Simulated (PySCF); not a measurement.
Intended: C$_{3}$H$_{7}$S (SMILES [CH2]SCC), doublet, at a GFN2-xTB geometry, CASSCF(3,5)/STO-3G (PySCF).

Here is a job for PySCF.
```python
from pyscf import gto, scf, mcscf
import numpy

mol = gto.Mole()
mol.atom = '''
    C     1.57142176   -0.41549560    0.47035119
    S     0.56449231    0.05505254   -0.81724039
    C    -0.87903839    0.70344707    0.10384635
    C    -1.62638762   -0.40589432    0.81824356
    H     2.46835841   -0.93149285    0.19409048
    H     1.55071913    0.16056925    1.37575278
    H    -0.50656738    1.45021623    0.80506344
    H    -1.50524567    1.18993618   -0.64258130
    H    -0.96505629   -0.91879335    1.51357992
    H    -2.46587477    0.00825553    1.37318801
    H    -2.00418486   -1.13187469    0.10210648
'''
mol.basis = 'sto-3g'
mol.spin = 1
mol.verbose = 4
mol.build()

mf = scf.ROHF(mol)
mf.kernel()
mc = mcscf.CASSCF(mf, 5, 3)
mc.fix_spin_(ss=0.75)
mc.max_cycle_macro = 1
mc.kernel()
occ = numpy.linalg.eigvalsh(mc.fcisolver.make_rdm1(mc.ci, mc.ncas, mc.nelecas))[::-1]
ss = mc.fcisolver.spin_square(mc.ci, mc.ncas, mc.nelecas)[0]
print('natural occupations', occ.round(4), ' <S^2>', round(ss, 4))
```

It wrote (shortened):

```
CAS (2e+1e, 5o), ncore = 19, nvir = 7
max_cycle_macro = 1
max_cycle_micro = 4
conv_tol = 1e-07
conv_tol_grad = None
orbital rotation max_stepsize = 0.02
orbital rotation threshold for CI restart = 0.01
augmented hessian ah_max_cycle = 30
augmented hessian ah_conv_tol = 1e-12
augmented hessian ah_linear dependence = 1e-14
augmented hessian ah_level shift = 1e-08
augmented hessian ah_start_tol = 2.5
augmented hessian ah_start_cycle = 3
augmented hessian ah_grad_trust_region = 3
kf_trust_region = 3
kf_interval = 4
ci_response_space = 4
ci_grad_trust_region = 3
with_dep4 0
natorb = False
canonicalization = True
sorting_mo_energy = False
ao2mo_level = 2
internal_rotation = False
******** <class 'pyscf.fci.addons.SpinPenaltyFCISolver'> ********
max. cycles = 50
conv_tol = 1e-08
davidson only = True
linear dependence = 1e-12
level shift = 0.001
max iter space = 12
nroots = 1
pspace_size = 400
spin = None
CASCI E = -509.419510886594  S^2 = 0.7500000
Set conv_tol_grad to 0.000316228
macro iter   1 ( 21 JK    4 micro), CASSCF E = -509.421677304834  dE = -2.16641824e-03  S^2 = 0.7500000
               |grad[o]|=0.00327  |grad[c]|=0.0284  |ddm|=0.00752  |maxRot[o]|=0.187
1-step CASSCF not converged,   1 macro ( 21 JK   4 micro) steps
CASSCF canonicalization
Density matrix diagonal elements [1.99258340e+00 1.00048466e+00 1.35916244e-03 5.34538941e-03
 2.27389112e-04]
CASSCF energy = -509.421677304834
CASCI E = -509.421677304834  E(CI) = -2.06306561303711  S^2 = 0.7500000
natural occupations [1.9927e+00 1.0006e+00 5.7000e-03 1.0000e-03 0.0000e+00]  <S^2> 0.75
```

Question: Diagnose this run.

Answer: max_cycle_macro is too small. The run doesn't converge: `1-step CASSCF not converged,   1 macro ( 21 JK   4 micro) steps`. Mend: leave the default.
```diff
 mc.fix_spin_(ss=0.75)
-mc.max_cycle_macro = 1
 mc.kernel()
```
The mended run converges to -509.43444 Eh.
